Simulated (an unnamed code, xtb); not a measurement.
One start, two levels: [pentafluorosilicate]− (intended: SMILES F[Si-](F)(F)(F)F), all coordinates scaled by 0.88.

```xyz
6

F      0.8211    -1.2029    -0.0596
Si     0.0378     0.0152    -0.0066
F      0.1066     0.0520    -1.4530
F      0.5092     0.1863     1.3551
F     -1.2691    -0.4918     0.2025
F     -0.2056     1.4412    -0.0383
```
Charge -1, spin multiplicity 1.

With GFN2-xTB in xtb 6.7.1 the first stationary point (first-order saddle, 57i cm⁻¹; C4v, probably held by the symmetry of the start) lies 117.6 kcal/mol below the start; after following the imaginary mode down by a further 1.02 kcal/mol, the intended bonds are there; point group D3h.

Question: What does B3LYP (VWN5)/def2-TZVPD, restricted as run in the unnamed code give from the same start?

Answer: The same connectivity: the first stationary point (minimum) lies 130.1 kcal/mol below the start; the intended bonds are there; point group D3h.
Bond lengths (Å): F1–Si2 1.635, Si2–F3 1.678, Si2–F4 1.678, Si2–F5 1.635, Si2–F6 1.635; angles (°): F1–Si2–F3 90.0, F1–Si2–F4 90.0, F1–Si2–F5 120.0, F1–Si2–F6 120.0, F3–Si2–F4 180.0, F3–Si2–F5 90.0, F3–Si2–F6 90.0, F4–Si2–F5 90.0, F4–Si2–F6 90.0, F5–Si2–F6 120.0.  Bonds are judged by distance (1.2 times the sum of covalent radii, 1.32 for bridging hydrogen, 1.5 where pieces are held stiffly; atoms across a flat four-ring of two O, N, S or halogen bridges, and doubly bridged s-block atoms, are not joined).
